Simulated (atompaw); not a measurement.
## LDA (PW92) PAW (atompaw) dataset for Ti, scalar-relativistic all-electron reference.

```
Element                 : Ti (Z = 22)
Generator               : atompaw 4.2.0.5
Type                    : PAW
Functional              : LDA (PW92)
Relativity              : scalar-relativistic
Frozen core             : [Ne] 3s2
Valence charge          : 10
Reference configuration : 3p6 3d2 4s1 4p1
Partial waves           : 4s (bound): rc 2.80 bohr; 4s channel at 1.2 Ry: rc 2.80 bohr; 3p (bound): rc 1.30 bohr; 4p (bound): rc 2.80 bohr; 3d (bound): rc 2.80 bohr; 3d channel at -0.1 Ry: rc 2.65 bohr
Local potential         : troulliermartins scheme with l = 3 at 0 Ry, radius 2.60 bohr
Core correction         : smooth core density matched at 1.65 bohr
Augmentation charge     : sinc compensation charge, radius 2.20 bohr; PAW radius 2.80 bohr; waves and projectors: custom rrkj gramschmidtortho
```

All-electron outer shells of the reference configuration (LDA (PW92), scalar-relativistic, ld1.x):

| shell | level (eV) | outermost node (bohr) | outermost maximum (bohr) |
| --- | --- | --- | --- |
| 2p | -445.28 | – | 0.22 |
| 3s | -63.61 | 0.40 | 0.87 |
| 3p | -40.13 | 0.37 | 0.90 |
| 3d | -5.70 | – | 0.97 |
| 4s | -5.37 | 1.24 | 2.85 |
| 4p | -2.16 | 1.38 | 3.70 |

Task: Does the generator finish with these settings?

Result: Yes, a potential is produced.

Task: Estimate the cutoffs (Ry, on a coarse ladder) from which the occupation-weighted sum of valence levels, in a spherical-Bessel basis at the reference potential, stays within 10 and 1 mRy of its value at 400 Ry.

Result: 45 Ry and 80 Ry.

Task: Does the potential have ghost states?

Result: No extra level below or beside the all-electron valence levels (s, p, d, f tested).

Task: Is the overlap operator S = 1 + Σ q|β⟩⟨β| positive definite (Bessel basis up to 400 Ry)?

Result: Yes: its lowest eigenvalue is 0.46 (s channel).

Task: Which valence shell sets the plane-wave cutoff?

Result: 3p: its level needs 45 Ry to come within 1 mRy, against 12 Ry for 3d.

Cost: the atompaw run behind this took 3 s on one thread (processor not recorded).
